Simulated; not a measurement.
Calculated with an electronic-structure code (gas phase, PBE0-D4/def2-TZVP geometries, no zero-point term in ΔE). CCSD(T)/CBS is the MP2 limit (def2-TZVPP, def2-QZVPP) plus CCSD(T) − MP2 in def2-TZVPP, frozen cores. Functionals use def2-TZVPP. def2 core potentials past Kr. For Sb outer-core shells are correlated without core-valence functions, which leaves a few kJ/mol of doubt a bond. One conformer a species, not always the lowest.

Reaction (isomerisation): `C[S][SbH][CH3]` → `[CH3][SbH][CH2]S`

`C[S][SbH][CH3]`:

```xyz
11

C    -0.127    1.834   -1.444
S     1.108    0.922   -0.477
Sb    0.102   -1.278   -0.472
C    -0.342   -1.377    1.637
H    -1.080    1.905   -0.919
H    -0.277    1.385   -2.425
H     0.270    2.841   -1.578
H     1.617   -2.052   -0.287
H    -0.536   -2.414    1.917
H    -1.232   -0.779    1.836
H     0.497   -0.988    2.211
```

`[CH3][SbH][CH2]S`:

```xyz
11

C     0.368    1.118    1.324
Sb   -1.163    0.890   -0.169
C    -0.740   -1.202   -0.611
S     0.981   -1.681   -0.829
H     1.240    0.526    1.045
H    -0.020    0.778    2.285
H     0.638    2.171    1.402
H    -0.164    1.433   -1.454
H    -1.337   -1.489   -1.478
H    -1.103   -1.784    0.239
H     1.300   -0.760   -1.753
```

| level | ΔE (kcal/mol) | difference from CCSD(T)/CBS |
| --- | --- | --- |
| PBE0-D4 | 17.6 | 1.1 |
| ωB97M-V | 16.7 | 0.2 |
| B2PLYP | 17.5 | 1.0 |
| PBE | 18.0 | 1.5 |
| r2SCAN | 18.0 | 1.5 |
| MP2/def2-TZVPP | 15.7 | -0.8 |
| SCS-MP2/def2-TZVPP | 16.0 | -0.5 |
| CCSD(T)/def2-TZVPP | 15.4 | -1.1 |
| MP2/def2-QZVPP | 16.3 | -0.2 |
| MP2/CBS(def2) | 16.7 | 0.2 |
| CCSD(T)/CBS | 16.5 | 0 |

Largest T1 diagnostic among the species: 0.012.

In def2-TZVPP, CCSD(T) changes the Hartree–Fock value by −3.9 kcal/mol (the triples alone add −0.3 kcal/mol) and MP2 changes it by −3.6 kcal/mol. The D4 term adds −0.7 kcal/mol with B3LYP and −0.4 kcal/mol with PBE0; it sums over pairs of atoms, weighted by their polarisabilities, and B3LYP, whose exchange is more repulsive, gets the larger term.

B3LYP here is the variant with VWN-RPA as its local correlation; programs differ in this.

CCSD(T)/CBS has its own doubt, a few kJ/mol and more with outer-core shells, so smaller differences from it don't rank the levels.

Wall times of runs on species here (11 atoms): PBE0-D4/def2-TZVPP single point (2 runs), 2.7 to 3.1 s each; wB97M-V/def2-TZVPP single point (2 runs), 9 to 12 s each; MP2/def2-QZVPP single point (2 runs), 18 to 21 s each; PBE0-D4/def2-TZVP relaxation (2 runs), 36 to 40 s each; CCSD(T)/def2-TZVPP single point (2 runs), 2.5 to 3.2 min each. They ran on 4 threads of AMD EPYC 7B13 or Arm Neoverse V2. The hosts were shared, so the times are rough. The program was a development build.
